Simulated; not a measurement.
Values are calculated unless marked as measured or tabulated.
Question: The mean radii <r> (bohr) of the occupied orbitals of an atom or ion are listed with their occupations. Level of theory: Dirac Kohn-Sham, PBE, spin-unpolarised, spherical densities, finite nucleus; Fermi nuclear charge, rms radius of each element as measured or else 0.836 A^(1/3) + 0.57 fm (a radial shooting solver on a logarithmic mesh with Libxc functionals).

| orbital | occ. | <r> |
|---|---|---|
| 1s1/2 | 2 | 0.01457 |
| 2s1/2 | 2 | 0.06046 |
| 2p1/2 | 2 | 0.04921 |
| 2p3/2 | 4 | 0.05890 |
| 3s1/2 | 2 | 0.1572 |
| 3p1/2 | 2 | 0.1480 |
| 3p3/2 | 4 | 0.1655 |
| 3d3/2 | 4 | 0.1431 |
| 3d5/2 | 6 | 0.1484 |
| 4s1/2 | 2 | 0.3438 |
| 4p1/2 | 2 | 0.3430 |
| 4p3/2 | 4 | 0.3786 |
| 4d3/2 | 4 | 0.3779 |
| 4d5/2 | 6 | 0.3888 |
| 4f5/2 | 6 | 0.3850 |
| 4f7/2 | 8 | 0.3907 |
| 5s1/2 | 2 | 0.7327 |
| 5p1/2 | 2 | 0.7682 |
| 5p3/2 | 4 | 0.8494 |
| 5d3/2 | 4 | 0.9792 |
| 5d5/2 | 6 | 1.010 |
| 6s1/2 | 2 | 1.678 |
| 6p1/2 | 2 | 1.912 |
| 6p3/2 | 4 | 2.165 |
| 7s1/2 | 1 | 4.675 |
| 7p1/2 | 1 | 6.089 |

Name the element and its charge. Open shells, if any, fill j = l - 1/2 first.

Answer: Z = 88, radium, charge 0: Ra in [Rn] 7s1 7p1. The 1s radius gives Z: for a bare nucleus <r> = (2 gamma + 1)/(2Z) with gamma = sqrt(1 - (Z/c)^2), 0.01439 bohr for Z = 88, and screening makes it slightly larger (0.01457 here). The occupations add up to 88, and the charge is Z minus that.

The run behind this took 0.21 s on one thread (processor not recorded).
